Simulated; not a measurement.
Cost and result up the ladder for Ag(tmeda)(cat) (C₁₂H₂₀AgN₂O₂) (37 atoms). Charge 0, multiplicity 2. Geometry: PBE-D4/def2-SVP.

Cartesian coordinates in Å:
```
Ag 0.433 -0.560 -0.334
C 3.044 0.389 -1.736
C 1.337 -0.224 -3.323
C 1.154 1.875 -2.128
C 1.018 2.560 -0.764
C -1.344 2.162 -0.281
C 0.257 2.176 1.521
C -1.845 -1.862 1.238
C -3.077 -2.260 1.864
C -3.103 -3.245 2.838
C -1.899 -3.892 3.256
C -0.677 -3.549 2.697
C -0.583 -2.535 1.686
N 1.611 0.472 -2.057
N 0.044 1.905 0.103
O -1.798 -0.966 0.329
O 0.545 -2.192 1.180
H 3.667 0.881 -2.524
H 3.346 -0.671 -1.653
H 3.253 0.876 -0.765
H 1.877 0.248 -4.181
H 0.251 -0.207 -3.534
H 1.658 -1.280 -3.245
H 0.171 1.877 -2.641
H 1.846 2.476 -2.769
H 0.769 3.639 -0.943
H 1.998 2.556 -0.244
H -1.640 3.226 -0.094
H -2.013 1.478 0.277
H -1.496 1.944 -1.356
H 0.088 3.251 1.787
H -0.439 1.556 2.120
H 1.291 1.901 1.811
H -3.996 -1.755 1.527
H -4.060 -3.538 3.298
H -1.948 -4.673 4.032
H 0.260 -4.036 3.010
```

The program on 2 threads of AMD EPYC 7R13 on a shared host and a share (18 GiB) of an NVIDIA H100 80GB HBM3. Times are rough, and most runs start from the orbitals of an earlier one. ωB97X-V/def2-TZVP serves as the yardstick here, not as an exact answer. Differences are given only for rows in sets of like size (and for xTB, whose basis is part of the method), since another set adds its own error. Binding counts from free atoms at the same level (Ag doublet, C triplet, N quartet, O triplet, H doublet; other spins of the atoms weren't run), without zero-point energy or a counterpoise term.

In the def2 sets Ag takes a core potential; there is no spin–orbit coupling. Single mean-field runs in def2-TZVP are fitted with def2-universal-jkfit. No other spin state of charge 0 was run. Another isomer (doublet) lies 0.03 eV lower at PBE-D4/def2-TZVP; other spin states weren't run for this one.

Run but left out: MP2/def2-SVP (⟨S²⟩ 1.06, where a pure state has 0.75).

```json
{"level": "PBE0-D4/def2-SVP", "functions": "355", "wall time": "21 s", "binding energy per atom (eV)": "4.42", "difference from ωB97X-V/def2-TZVP (eV)": "–"}
{"level": "PBE-D4/def2-TZVP (with forces)", "functions": "656", "wall time": "23 s", "binding energy per atom (eV)": "4.46", "difference from ωB97X-V/def2-TZVP (eV)": "0.13"}
{"level": "PBE-D4/def2-SVP", "functions": "355", "wall time": "24 s", "binding energy per atom (eV)": "4.52", "difference from ωB97X-V/def2-TZVP (eV)": "–"}
{"level": "PBE0-D4/def2-TZVP", "functions": "656", "wall time": "28 s", "binding energy per atom (eV)": "4.35", "difference from ωB97X-V/def2-TZVP (eV)": "0.03"}
{"level": "r2SCAN-D4/def2-TZVP", "functions": "656", "wall time": "30 s", "binding energy per atom (eV)": "4.33", "difference from ωB97X-V/def2-TZVP (eV)": "0.01"}
{"level": "ωB97X-V/def2-TZVP", "functions": "656", "wall time": "37 s", "binding energy per atom (eV)": "4.32", "difference from ωB97X-V/def2-TZVP (eV)": "0.00"}
```
